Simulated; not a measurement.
Final energies of Al(OEt)3 in kcal/mol relative to the state "singlet", each level at its own relaxed geometry (unnamed code in def2-SVP; open shells unrestricted; singlets unrestricted at PBE, unrestricted at r2SCAN, unrestricted at PBE0). A star marks a level that ends at another structure (bonds, symmetry or shape) than PBE0. Multiplicity 5 is not shown (unconverged, doubtful, dissociated or too high). A few starts can't show that the lowest structure is among them.

The multiplicity alone is fixed; the levels may sit in different spatial states of the open shells.

The structure taken as zero, at PBE0/def2-SVP:

```xyz
25

Al     0.0667    -0.2245     0.0385
O     -1.3741    -0.5105     0.8783
C     -2.6823    -0.8709     0.5493
C     -3.3123     0.0785    -0.4514
H     -2.7113    -1.9020     0.1464
H     -3.2812    -0.8841     1.4780
H     -2.7439     0.0791    -1.3957
H     -4.3497    -0.2136    -0.6776
H     -3.3256     1.1059    -0.0541
O      0.1478    -0.5120    -1.6272
C      1.0960    -0.3314    -2.6363
C      1.5383     1.1133    -2.7654
H      1.9813    -0.9720    -2.4572
H      0.6545    -0.6724    -3.5903
H      2.0126     1.4581    -1.8323
H      2.2660     1.2346    -3.5831
H      0.6754     1.7645    -2.9768
O      1.4271     0.3507     0.8633
C      1.7672     0.6321     2.1879
C      1.5747    -0.5601     3.1052
H      2.8245     0.9533     2.2125
H      1.1743     1.4870     2.5672
H      2.1843    -1.4121     2.7650
H      1.8719    -0.3184     4.1377
H      0.5181    -0.8729     3.1182
```
Charge 0, spin multiplicity 1.

Some of these ends are very flat (a mode under 20 cm⁻¹), so their symmetry is not resolved and earns no star.

```tsv
state	ends at PBE0 as	PBE	r2SCAN	PBE0
singlet	bonds of the start, trigonal planar (C1)	0.0	0.0	0.0
triplet	bonds of the start, pyramidal, angles summing to 298° (C1)	75.6*	81.8*	88.8
```

* triplet, PBE: same bonds, pyramidal, angles summing to 303° (C1); against PBE0: Al–O 1.80/1.81 against 1.72/1.84 Å; sorted bond angles differing by up to 20°; Al–O–C–C torsions 2/3/161° against 47/114°, perhaps another electronic state.
* triplet, r2SCAN: same bonds, pyramidal, angles summing to 304° (C1); against PBE0: Al–O 1.78/1.79 against 1.72/1.84 Å; sorted bond angles differing by up to 20°; Al–O–C–C torsions 2/3/174° against 47/114°, perhaps another electronic state.
